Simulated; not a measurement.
Reactions of CH6OSSn (`C[O][SnH2][SH]`).

Calculated with an electronic-structure code (gas phase, PBE0-D4/def2-TZVP geometries, no zero-point term in ΔE). CCSD(T)/CBS adds triple-zeta CCSD(T) − MP2 to the extrapolated MP2 energy (def2 sets, frozen cores). This one scheme is used for every species. DFT in def2-TZVPP. No spin–orbit coupling; open shells (•) take unrestricted orbitals. def2 core potentials past Kr. For Au, Se, Sn outer-core shells are correlated without core-valence functions, which leaves a few kJ/mol of doubt a bond. Scalar relativity is left out up to krypton. One conformer a species, not always the lowest.

| reaction | HF/CBS(def2) (kJ/mol) | PBE-D4 (kJ/mol) |
| --- | --- | --- |
| `C[O][SnH2][SH]` + `[SH][Au]` → `C[S][Au]` + `[OH][SnH2][SH]` | -28 | -54 |
| `C[O][SnH2][SH]` + `COC[SeH]` → `[SH][SnH2][SeH]` + `COCOC` | -83 | -65 |
| `C[O][SnH2][SH]` + `CCCC(C)C` → `CCCCC(C)C` + `[OH][SnH2][SH]` | -59 | -63 |
| `C[O][SnH2][SH]` + `[CH3]`• → `C[O][SnH][SH]`• + CH₄ | -111 | -178 |

(1) Give the CCSD(T)/CBS values in the same order. (Best estimate.)

Largest T1 diagnostic: 0.025, for `[SH][Au]`, so its coupled-cluster energy is less sure.

## Answers

(1) The calculation gave: -50, -65, -66, -148 kJ/mol.

Wall times of runs on species here: PBE0-D4/def2-TZVP vibrational analysis (7 runs), 1.7 s to 2.2 min each. They ran on 2 to 4 threads of AMD EPYC 9B14 or Arm Neoverse V2 (where recorded). Some shared hosts; development build.
